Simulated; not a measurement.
Coupled-cluster run, CH3GaOS, SMILES `[OH][GaH][CH]=S`.

```yaml
crystal:
  periodic: [false, false, false]
  atoms:
    - {symbol: O, position_ang: [-1.074070, 1.200955, -1.016473]}
    - {symbol: Ga, position_ang: [0.020126, 0.568751, 0.248851]}
    - {symbol: C, position_ang: [0.415868, -1.351333, 0.035583]}
    - {symbol: S, position_ang: [1.359671, -2.122424, 1.091008]}
    - {symbol: H, position_ang: [-1.287862, 2.132778, -0.938426]}
    - {symbol: H, position_ang: [0.572132, 1.483713, 1.382086]}
    - {symbol: H, position_ang: [-0.005856, -1.912440, -0.802629]}
basis:
  gaussian: {orbitals: def2-SVP}
correlation: {method: ccsd_t}
```

```sh
$ dft run in.yaml --threads 2 --pin off --events-out ev --progress --plain --max-ram 4352MiB
```

The program prints (abridged):

```
Functional definition: HF
912 factors; integrals over basis functions are off by at most 1.0e-3 eV
mean field evaluation 1: about -66250.5452 eV, gradient 3.8e1 eV
mean field evaluation 2: about -66250.5495 eV, gradient 3.8e1 eV
mean field evaluation 4: about -66253.6923 eV, gradient 2.9e0 eV
mean field evaluation 8: about -66253.7307 eV, gradient 2.3e-4 eV
mean field evaluation 32: about -66248.6640 eV, gradient 1.0e-3 eV
mean field -66253.73068682 eV, -2434.7796943492 hartree, gradient 1.8e-6 eV, S^2 0.000000; 0 other end points of the search recorded, 0 dependent functions left out; unrestricted orbitals would lower it
16 core orbitals not correlated: weight in the atoms' cores, before any rotation towards them, 1.000 or more for the frozen orbitals, at most 0.000 for the correlated occupied ones
reference -66253.73068682 eV, -2434.7796943492 hartree; 16, 16 occupied and 61, 61 virtual orbitals, 912 factors
second order -17.93296085 eV of doubles, -0.00000000 eV of singles
cycle   1  -17.70994240 eV  change    2.2e-1 eV  update   1.3e-1
cycle   2  -18.32867398 eV  change   -6.2e-1 eV  update   4.0e-2
cycle   3  -18.47605742 eV  change   -1.5e-1 eV  update   2.3e-2
cycle   4  -18.46664134 eV  change    9.4e-3 eV  update   6.9e-3
cycle   5  -18.46471484 eV  change    1.9e-3 eV  update   3.7e-3
cycle   6  -18.46567633 eV  change   -9.6e-4 eV  update   1.1e-3
cycle   7  -18.46539328 eV  change    2.8e-4 eV  update   4.8e-4
cycle   8  -18.46525316 eV  change    1.4e-4 eV  update   1.8e-4
cycle   9  -18.46526092 eV  change   -7.8e-6 eV  update   7.2e-5
cycle  10  -18.46528692 eV  change   -2.6e-5 eV  update   3.2e-5
perturbative correction -0.63815349 eV, -0.0234517081 hartree
Total energy: -66272.83412724 eV, -2435.4817328355 hartree
```

It took 5.5 s on 2 threads of an Intel Xeon Platinum 8488C on a shared host, with 0.38 GiB of host memory at the peak.

Correlation energy per correlated electron: -0.597 eV. T1 diagnostic: 0.0165.
